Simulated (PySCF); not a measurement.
def2 core potentials replace the inner electrons of Sn, Te.

Delta-SCF ions had no search for a lower state. 

# (C6H5Sn)4Te6 (charge 0, multiplicity 1)

All values below come from CAM-B3LYP-D3(BJ)/def2-SVP // PBE-D3(BJ)/def2-SVP run with PySCF.

```yaml
HOMO: -7.24 eV
dipole_moment: 0.06 D
LUMO: -1.62 eV
HOMO–LUMO gap: 5.62 eV
vertical ionisation energy (Delta-SCF): 7.43 eV
vertical electron affinity (Delta-SCF): 1.42 eV
total_energy: -3391.0818 Ha
cost: around 11 core-hours (rough)
```

Bond lengths (Å): Sn1–Te5 2.783, Sn1–Te6 2.767, Sn1–Te7 2.777, Sn1–C11 2.170, Sn2–Te5 2.766, Sn2–Te9 2.784, Sn2–Te10 2.775, Sn2–C22 2.170, Sn3–Te6 2.784, Sn3–Te8 2.766, Sn3–Te10 2.775, Sn3–C33 2.170, Sn4–Te7 2.777, Sn4–Te8 2.783, Sn4–Te9 2.767, Sn4–C44 2.170, C11–C12 1.409, C11–C16 1.408, C12–C13 1.405, C12–H17 1.103, C13–C14 1.404, C13–H18 1.101, C14–C15 1.404, C14–H19 1.101, C15–C16 1.405, C15–H20 1.101, C16–H21 1.102, C22–C23 1.409, C22–C27 1.407, C23–C24 1.405, C23–H28 1.102, C24–C25 1.404, C24–H29 1.101, C25–C26 1.404, C25–H30 1.101, C26–C27 1.405, C26–H31 1.101, C27–H32 1.102, C33–C34 1.407, C33–C38 1.409, C34–C35 1.405, C34–H39 1.102, C35–C36 1.404, C35–H40 1.101, C36–C37 1.404, C36–H41 1.101, C37–C38 1.405, C37–H42 1.101, C38–H43 1.102, C44–C45 1.408, C44–C49 1.409, C45–C46 1.405, C45–H50 1.102, C46–C47 1.404, C46–H51 1.101, C47–C48 1.404, C47–H52 1.101, C48–C49 1.405, C48–H53 1.101, C49–H54 1.103. Angles (°): Te5–Sn1–Te6 114.6, Te5–Sn1–Te7 113.7, Te5–Sn1–C11 102.4, Te6–Sn1–Te7 115.0, Te6–Sn1–C11 105.4, Te7–Sn1–C11 103.8, Te5–Sn2–Te9 114.2, Te5–Sn2–Te10 115.1, Te5–Sn2–C22 106.1, Te9–Sn2–Te10 113.6, Te9–Sn2–C22 102.4, Te10–Sn2–C22 103.6, Te6–Sn3–Te8 114.2, Te6–Sn3–Te10 113.6, Te6–Sn3–C33 102.4, Te8–Sn3–Te10 115.1, Te8–Sn3–C33 106.1, Te10–Sn3–C33 103.6, Te7–Sn4–Te8 113.7, Te7–Sn4–Te9 115.0, Te7–Sn4–C44 103.8, Te8–Sn4–Te9 114.7, Te8–Sn4–C44 102.3, Te9–Sn4–C44 105.4, Sn1–Te5–Sn2 98.4, Sn1–Te6–Sn3 98.4, Sn1–Te7–Sn4 98.2, Sn3–Te8–Sn4 98.4, Sn2–Te9–Sn4 98.4, Sn2–Te10–Sn3 98.7, Sn1–C11–C12 119.8, Sn1–C11–C16 120.4, C12–C11–C16 119.7, C11–C12–C13 120.0, C11–C12–H17 120.7, C13–C12–H17 119.3, C12–C13–C14 120.1, C12–C13–H18 119.8, C14–C13–H18 120.1, C13–C14–C15 120.0, C13–C14–H19 120.0, C15–C14–H19 120.0, C14–C15–C16 120.1, C14–C15–H20 120.1, C16–C15–H20 119.8, C11–C16–C15 120.1, C11–C16–H21 120.6, C15–C16–H21 119.3, Sn2–C22–C23 119.2, Sn2–C22–C27 121.1, C23–C22–C27 119.7, C22–C23–C24 120.0, C22–C23–H28 120.7, C24–C23–H28 119.3, C23–C24–C25 120.1, C23–C24–H29 119.8, C25–C24–H29 120.1, C24–C25–C26 120.0, C24–C25–H30 120.0, C26–C25–H30 120.0, C25–C26–C27 120.0, C25–C26–H31 120.1, C27–C26–H31 119.8, C22–C27–C26 120.1, C22–C27–H32 120.6, C26–C27–H32 119.3, Sn3–C33–C34 121.1, Sn3–C33–C38 119.2, C34–C33–C38 119.7, C33–C34–C35 120.1, C33–C34–H39 120.6, C35–C34–H39 119.3, C34–C35–C36 120.0, C34–C35–H40 119.8, C36–C35–H40 120.1, C35–C36–C37 120.0, C35–C36–H41 120.0, C37–C36–H41 120.0, C36–C37–C38 120.1, C36–C37–H42 120.1, C38–C37–H42 119.8, C33–C38–C37 120.0, C33–C38–H43 120.7, C37–C38–H43 119.3, Sn4–C44–C45 120.4, Sn4–C44–C49 119.8, C45–C44–C49 119.7, C44–C45–C46 120.1, C44–C45–H50 120.6, C46–C45–H50 119.3, C45–C46–C47 120.1, C45–C46–H51 119.8, C47–C46–H51 120.1, C46–C47–C48 120.0, C46–C47–H52 120.0, C48–C47–H52 120.0, C47–C48–C49 120.1, C47–C48–H53 120.1, C49–C48–H53 119.8, C44–C49–C48 120.0, C44–C49–H54 120.7, C48–C49–H54 119.3.
